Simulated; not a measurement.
Calculated with an electronic-structure code (gas phase, PBE0-D4/def2-TZVP geometries, no zero-point term in ΔE). CCSD(T)/CBS adds triple-zeta CCSD(T) − MP2 to the extrapolated MP2 energy (def2 sets, frozen cores). DFT in def2-TZVPP. B3LYP here is the variant with VWN-RPA as its local correlation; programs differ in this. One conformer a species, not always the lowest.

`CO/C=C/[SiH3]` → `OC1([SiH3])CC1`  (isomerisation)

`CO/C=C/[SiH3]`:

Cartesian coordinates in Å:
```
C 1.735 1.031 -1.153
O 1.373 -0.331 -1.202
C 0.332 -0.710 -0.450
C -0.427 0.039 0.357
Si -1.821 -0.708 1.304
H 2.589 1.146 -1.819
H 0.913 1.668 -1.495
H 2.019 1.326 -0.138
H 0.158 -1.775 -0.577
H -0.218 1.100 0.456
H -1.641 -0.544 2.773
H -1.889 -2.162 0.989
H -3.125 -0.080 0.954
```

`OC1([SiH3])CC1`:

Z-matrix (Å, degrees):
```
C
Si 1 1.870
C 1 1.497 2 120.1
O 1 1.409 2 114.9 3 140.8
C 1 1.508 2 120.9 3 -70.5
H 2 1.488 1 109.3 3 41.7
H 2 1.486 1 111.0 3 -79.2
H 2 1.490 1 109.5 3 161.0
H 3 1.083 1 115.0 2 141.1
H 3 1.083 1 119.1 2 -1.4
H 4 0.962 1 108.0 2 72.3
H 5 1.084 1 119.1 2 0.4
H 5 1.083 1 115.7 2 -143.2
```

```json
{"level": "PBE-D4", "ΔE (kJ/mol)": "20.7", "difference from CCSD(T)/CBS": "-1.5"}
{"level": "r2SCAN-D4", "ΔE (kJ/mol)": "23.8", "difference from CCSD(T)/CBS": "1.6"}
{"level": "PBE0-D4", "ΔE (kJ/mol)": "13.0", "difference from CCSD(T)/CBS": "-9.2"}
{"level": "B3LYP-D4", "ΔE (kJ/mol)": "35.9", "difference from CCSD(T)/CBS": "13.7"}
{"level": "ωB97X-V", "ΔE (kJ/mol)": "13.3", "difference from CCSD(T)/CBS": "-8.9"}
{"level": "ωB97M-V", "ΔE (kJ/mol)": "18.2", "difference from CCSD(T)/CBS": "-4.0"}
{"level": "B2PLYP", "ΔE (kJ/mol)": "32.7", "difference from CCSD(T)/CBS": "10.5"}
{"level": "PBE", "ΔE (kJ/mol)": "22.5", "difference from CCSD(T)/CBS": "0.3"}
{"level": "r2SCAN", "ΔE (kJ/mol)": "24.1", "difference from CCSD(T)/CBS": "1.9"}
{"level": "PBE0", "ΔE (kJ/mol)": "14.5", "difference from CCSD(T)/CBS": "-7.7"}
{"level": "B3LYP", "ΔE (kJ/mol)": "38.9", "difference from CCSD(T)/CBS": "16.7"}
{"level": "HF/def2-TZVPP", "ΔE (kJ/mol)": "43.7", "difference from CCSD(T)/CBS": "21.5"}
{"level": "MP2/def2-TZVPP", "ΔE (kJ/mol)": "13.5", "difference from CCSD(T)/CBS": "-8.7"}
{"level": "SCS-MP2/def2-TZVPP", "ΔE (kJ/mol)": "22.2", "difference from CCSD(T)/CBS": "0.0"}
{"level": "CCSD/def2-TZVPP", "ΔE (kJ/mol)": "22.8", "difference from CCSD(T)/CBS": "0.6"}
{"level": "CCSD(T)/def2-TZVPP", "ΔE (kJ/mol)": "24.3", "difference from CCSD(T)/CBS": "2.1"}
{"level": "HF/def2-QZVPP", "ΔE (kJ/mol)": "44.0", "difference from CCSD(T)/CBS": "21.8"}
{"level": "MP2/def2-QZVPP", "ΔE (kJ/mol)": "12.4", "difference from CCSD(T)/CBS": "-9.8"}
{"level": "SCS-MP2/def2-QZVPP", "ΔE (kJ/mol)": "21.1", "difference from CCSD(T)/CBS": "-1.1"}
{"level": "HF/CBS(def2)", "ΔE (kJ/mol)": "44.0", "difference from CCSD(T)/CBS": "21.8"}
{"level": "MP2/CBS(def2)", "ΔE (kJ/mol)": "11.4", "difference from CCSD(T)/CBS": "-10.8"}
{"level": "CCSD/CBS(def2)", "ΔE (kJ/mol)": "20.6", "difference from CCSD(T)/CBS": "-1.6"}
{"level": "CCSD(T)/CBS", "ΔE (kJ/mol)": "22.2", "difference from CCSD(T)/CBS": "0"}
```

Largest T1 diagnostic among the species: 0.013.

The D4 term adds −3.0 kJ/mol with B3LYP and −1.5 kJ/mol with PBE0; it sums over pairs of atoms, weighted by their polarisabilities, and B3LYP, whose exchange is more repulsive, gets the larger term. In def2-TZVPP, CCSD(T) changes the Hartree–Fock value by −19.4 kJ/mol (the triples alone add +1.5 kJ/mol) and MP2 changes it by −30.1 kJ/mol. From PBE to PBE0 (25 % exact exchange), in def2-TZVPP and without D4, ΔE moves by −8.1 kJ/mol.

CCSD(T)/CBS has its own doubt, a few kJ/mol and more with outer-core shells, so smaller differences from it don't rank the levels.

Wall times of runs on species here (13 atoms): PBE-D4/def2-TZVPP single point (2 runs), 1.8 to 2.9 s each; r2SCAN-D4/def2-TZVPP single point (2 runs), 3.1 to 5.5 s each; wB97X-V/def2-TZVPP single point (2 runs), 5.5 to 8 s each; B97M-V/def2-TZVPP single point, 10 s; MP2/def2-QZVPP single point (2 runs), 20 to 23 s each; PBE0-D4/def2-TZVP vibrational analysis, 2.7 min. They ran on 4 threads of Arm Neoverse V2 or Intel Xeon Platinum 8488C. The hosts were shared, and the program was a development build.
